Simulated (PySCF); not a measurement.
## Electronic absorption of C3H7ClO2Si

Species: C₃H₇ClO₂Si.
SMILES: `Cl[Si@@H]1COCCO1`

Method used: TDDFT B3LYP/def2-SVPD, vertical, gas phase, core orbitals frozen in the response (PySCF). Isolated species at its GFN2-xTB geometry (one conformer only).

Question: List the vertical singlet excitations with oscillator strengths and describe the spectrum.

Answer: 

| state | E (eV) | ν̃ (cm⁻¹) | f | main configurations (H = HOMO, L = LUMO) |
| --- | --- | --- | --- | --- |
| S1 | 6.04 | 48700 | 0.011 | H→L (97%) |
| S2 | 6.47 | 52210 | 0.035 | H→L+1 (96%) |
| S3 | 6.64 | 53540 | 0.0089 | H→L+2 (94%) |
| S4 | 7.05 | 56900 | 0.049 | H→L+3 (96%) |
| S5 | 7.26 | 58580 | 0.0085 | H-1→L (94%) |
| S6 | 7.29 | 58780 | 0.012 | H→L+4 (89%) |
| S7 | 7.38 | 59530 | 0.036 | H→L+5 (94%) |
| S8 | 7.74 | 62400 | 0.0058 | H-1→L+1 (78%), H-2→L (14%) |

Triplets (Tamm–Dancoff): T1 5.64 eV, H→L (94%); T2 6.34 eV, H→L+1 (94%); T3 6.49 eV, H→L+2 (93%).

The lowest singlet comes at 205 nm (583 kJ/mol) in the ultraviolet; it is weak; its leading configuration is HOMO→LUMO (97%). The most intense listed level is S4 at 7.05 eV (176 nm, f = 0.049), 1.02 eV above S1. Löwdin shares by element: HOMO oxygen 50%, carbon 15% or more, silicon 8% (atoms not listed hold the other 28%); LUMO silicon 27%, carbon 11% or more, chlorine 11%, hydrogen 10% or more (atoms not listed hold the other 41%). The oscillator strengths of these states sum to 0.167; summed over the whole spectrum of an exact calculation they would give the number of electrons, 72 (Thomas–Reiche–Kuhn). Weighted by f, the mean energy of these states is 6.96 eV. Orbital energies (eV): HOMO-3 -9.07, HOMO-2 -8.78, HOMO-1 -8.25, HOMO -7.01, LUMO 0.05, LUMO+1 0.33, LUMO+2 0.52. Only the lowest 8 singlets were computed, as vertical energies without vibronic structure.

Run time: the TDDFT B3LYP/def2-SVPD run behind this (14 atoms in its input) needed 28 s of wall time on one thread of Intel Xeon 6975P-C, with a peak memory of 0.84 GiB. The host was shared with other jobs, which can slow a run.
